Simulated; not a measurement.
Input:

Input:
```yaml
crystal:
  periodic: [false, false, false]
  atoms:
    - {symbol: C, position_ang: [-0.09534627, 1.33111814, 0.01210732]}
    - {symbol: C, position_ang: [-1.15115099, 0.32887739, -0.51642207]}
    - {symbol: S, position_ang: [-0.00769884, -1.07353584, 0.23359474]}
    - {symbol: C, position_ang: [1.08230038, 0.36502231, -0.12213402]}
    - {symbol: H, position_ang: [-0.18230125, 1.60497330, 1.08577572]}
    - {symbol: H, position_ang: [-0.00473891, 2.26771602, -0.56254106]}
    - {symbol: H, position_ang: [-2.06591090, 0.35397813, 0.10241114]}
    - {symbol: H, position_ang: [1.42919648, 0.31009034, -1.15886004]}
    - {symbol: H, position_ang: [1.93211740, 0.48970859, 0.55439091]}
basis:
  gaussian:
    orbitals: def2-TZVPD
hamiltonian:
  xc: {name: PBE0}
total_charge: -1
output: {forces: true}
```

What final total energy does it print?

-515.21219 Eh (PBE0/def2-TZVPD). The basis has 202 functions.
